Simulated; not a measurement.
# One elementary step

Start structure (BNH$_{2}$ClF, closed shell), relaxed at PBE0-D4/def2-TZVP:

B1  (0.560, 0.228, 0.084)
Cl2  (0.628, 1.932, 0.544)
N3  (-0.653, -0.409, -0.136)
H4  (-1.535, 0.059, -0.045)
F5  (1.705, -0.432, -0.049)
H6  (-0.705, -1.378, -0.398)
(Å)

The step: BNH₂ClF ([NH2][B]([F])[Cl]) → BNHF ([NH][B][F]) + HCl; bonds formed: Cl2–H4; bonds broken: B1–Cl2, N3–H4. Program: an electronic-structure code. Basis: def2-TZVPP and def2-QZVPP. Cores are frozen in the correlated methods. Extrapolation: Hartree–Fock as exp(−7.88 √X), correlation as X^−2.97. Energies below are by CCSD(T) at an estimated basis limit (MP2 extrapolated from triple and quadruple zeta, plus CCSD(T) − MP2 in triple zeta).

(1) What are the electronic barrier and the energy of the step, from the start structure to the end structure? (Judge from chemistry; the value comes from the calculation.)

No T1 diagnostic of these runs exceeds 0.015.

## Answers

(1) By the calculation: Barrier 75.23 kcal/mol; step energy 63.15 kcal/mol (uphill); reverse barrier, their difference, 12.08 kcal/mol. Barrier and step energy count from the start structure, the reverse barrier from the end structure.

The saddle point: One imaginary mode of 768i cm⁻¹.
| pair | start (Å) | saddle (Å) | end (Å) |
| --- | --- | --- | --- |
| Cl2–H4 | 2.92 | 1.45 | 1.30 |
| B1–Cl2 | 1.77 | 2.51 | 3.79 |
| N3–H4 | 1.00 | 1.45 | 1.93 |

Zero-point energy (harmonic, PBE0-D4): ZPE is 22.27 kcal/mol at the start and 16.70 kcal/mol at the saddle, so the barrier goes from 75.23 to 69.66 kcal/mol.

First-order rate constant out of the start structure at 298 K by transition-state theory, with harmonic vibrational free energies alone and no tunnelling: ΔA‡ = 69.37 kcal/mol, so k = (kB T/h) exp(−ΔA‡/kB T) ≈ 10^-38 s⁻¹ (an order of magnitude at best: rotation, the number of equivalent paths and anharmonicity are left out).

Labels in which every atom is bracketed show which atoms are joined, not bond orders.

For scale, one of the runs: CCSD(T)/def2-TZVPP, 163 basis functions, launched by `dft run in.yaml --threads 2 --pin off --events-out ev --progress --plain --max-ram 4352MiB`. Hardware: 2 CPU threads of an Arm Neoverse V2, shared host. Wall time 25 s; peak host memory 1.3 GiB.
